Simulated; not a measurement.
C2H4GeO (`C#[C][GeH2][OH]`). Charge 0, multiplicity 1.

```xyz
8

C    -2.248    0.591    0.228
C    -1.123    0.176    0.108
Ge    0.620   -0.533   -0.082
O     1.689    0.888   -0.101
H    -3.239    0.969    0.334
H     0.733   -1.304   -1.407
H     0.954   -1.437    1.117
H     2.614    0.650   -0.195
```

Problem. List the harmonic frequencies (cm⁻¹, unscaled) at PBE0-D4/def2-TZVP. (An estimate is asked.)

Solution. Computed: 90, 133, 217, 323, 530, 571, 669, 711, 724, 738, 786, 885, 937, 2152, 2158, 2171, 3467, 3898.

Problem. Is this a minimum?

Solution. Yes, all 18 modes are real.

Problem. Give the ideal-gas thermochemistry at 298.15 K and 1 bar (rigid rotor, harmonic oscillator; point group Cs, symmetry number 1).

Solution. Zero-point energy 126.6 kJ/mol; H(298) − E = 145.3 kJ/mol; entropy 328.3 J/(mol·K), of which translation 168.2, rotation 107.3, vibration 52.7; G(298) − E = 47.4 kJ/mol. Modes under 100 cm⁻¹ are hindered rotations or soft bends, so the harmonic entropy is rough.

Problem. And at 400, 500, 600, 800 and 1000 K?

Solution. 
```tsv
T (K)	H − E (kJ/mol)	S (J/mol/K)	G − E (kJ/mol)
400	155.7	358.2	12.4
500	167.2	383.8	-24.7
600	179.6	406.4	-64.2
800	206.5	445.0	-149.5
1000	235.4	477.2	-241.8
```

Problem. Rotational constants (cm⁻¹)?

Solution. 0.4071, 0.1013, 0.08374.

Wall-clock times of runs on this molecule (8 atoms): PBE0-D4/def2-TZVP relaxation, 29 s; PBE0-D4/def2-TZVP vibrational analysis, 2.4 min. They ran on 2 threads of Arm Neoverse V1. The hosts were shared, so the times are rough. The program was a development build.
